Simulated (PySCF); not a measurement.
```xyz
8

B     -1.5110     0.0864    -0.5141
N     -0.3926     0.3029     0.1273
C      0.9690    -0.1864    -0.2791
H     -0.4010     0.8507     0.9883
H     -2.5002    -0.1174    -1.1005
H      1.6056     0.6811    -0.4336
H      1.3522    -0.8155     0.5203
H      0.8881    -0.7589    -1.1987
```

Charge 1, multiplicity 1.

**Question.** Give the Mulliken and meta-Löwdin atomic charges from B3LYP-D3(BJ)/def2-TZVP run with PySCF 2.14.0.

**Answer.** 
```json
[
 {"atom": "B1", "Mulliken (e)": "0.22", "meta-Löwdin (e)": "0.47"},
 {"atom": "N2", "Mulliken (e)": "-0.05", "meta-Löwdin (e)": "-0.22"},
 {"atom": "C3", "Mulliken (e)": "-0.23", "meta-Löwdin (e)": "-0.20"},
 {"atom": "H4", "Mulliken (e)": "0.30", "meta-Löwdin (e)": "0.32"},
 {"atom": "H5", "Mulliken (e)": "0.20", "meta-Löwdin (e)": "0.13"},
 {"atom": "H6", "Mulliken (e)": "0.19", "meta-Löwdin (e)": "0.17"},
 {"atom": "H7", "Mulliken (e)": "0.19", "meta-Löwdin (e)": "0.17"},
 {"atom": "H8", "Mulliken (e)": "0.17", "meta-Löwdin (e)": "0.16"}
]
```
